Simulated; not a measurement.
The americium ion Am80+, 15 electrons, occupied as [Ne] 3s2 3p3. Method: scalar-relativistic Kohn-Sham, r2SCAN, spin-polarised, spherical densities, finite nucleus; open shells are filled with parallel spins first (spin-orbit coupling, left out, can overturn this in heavy ions); meta-GGA in the generalised Kohn-Sham scheme; Fermi nuclear charge, rms radius 5.9048 fm; computed with a radial shooting solver on a logarithmic mesh with Libxc functionals.

Normalised radial functions P(r) = r R(r), r in bohr:

r	3s down	3p up
0.001247	0.7599	0.0372
0.001717	0.9033	0.0617
0.002365	1.0473	0.1019
0.003256	1.1707	0.1671
0.004485	1.2376	0.2711
0.006176	1.1941	0.4320
0.008505	0.9709	0.6698
0.01171	0.5020	0.9957
0.01613	-0.2285	1.3884
0.02221	-1.1043	1.7528
0.03059	-1.7875	1.8757
0.04212	-1.7437	1.4423
0.05801	-0.5590	0.2248
0.07989	1.4493	-1.5299
0.11	2.9842	-2.8693
0.1515	2.8209	-2.7871
0.2086	1.4312	-1.5293
0.2873	0.3519	-0.4251
0.3957	0.0339	-0.0487

3s down: eigenvalue -12432.0 eV, 2 radial nodes at r = 0.0147, 0.0639 bohr, <r> = 0.132 bohr, 90 % of the charge inside 0.193 bohr. 3p up: eigenvalue -11283.0 eV, 1 radial node at r = 0.0606 bohr, <r> = 0.134 bohr, 90 % of the charge inside 0.199 bohr.

Timing: the run behind this took 0.14 s of wall time on one thread (processor not recorded).
